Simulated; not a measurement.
Tl23+, 58 electrons, occupied as [Kr] 4d10 4f12. All-electron calculation, Dirac Kohn-Sham, AM05, spin-unpolarised, spherical densities, finite nucleus; open shells are shared between the two j in proportion to 2j + 1; Fermi nuclear charge, rms radius 5.4759 fm. Program: a radial shooting solver on a logarithmic mesh with Libxc functionals.

Spin-orbit splittings of the eigenvalues, e(l+1/2) - e(l-1/2), with zeta = 2 splitting/(2l+1) and mean radii in bohr:

shell  occ.  splitting (eV)  zeta (eV)  <r> j=l-1/2  <r> j=l+1/2
2p        6            2064       1376      0.05590      0.06468
3p        6           460.0      306.7       0.1672       0.1833
3d       10           98.48      39.39       0.1592       0.1641
4p        6           116.0      77.36       0.3874       0.4193
4d       10           22.31      8.924       0.4200       0.4297
4f       12           5.376      1.536       0.4250       0.4296
5p        0           34.52      23.02       0.7832       0.8304

Run time: the run behind this took 0.18 s of wall time on one thread of Arm Neoverse N1. The host was shared with other jobs.
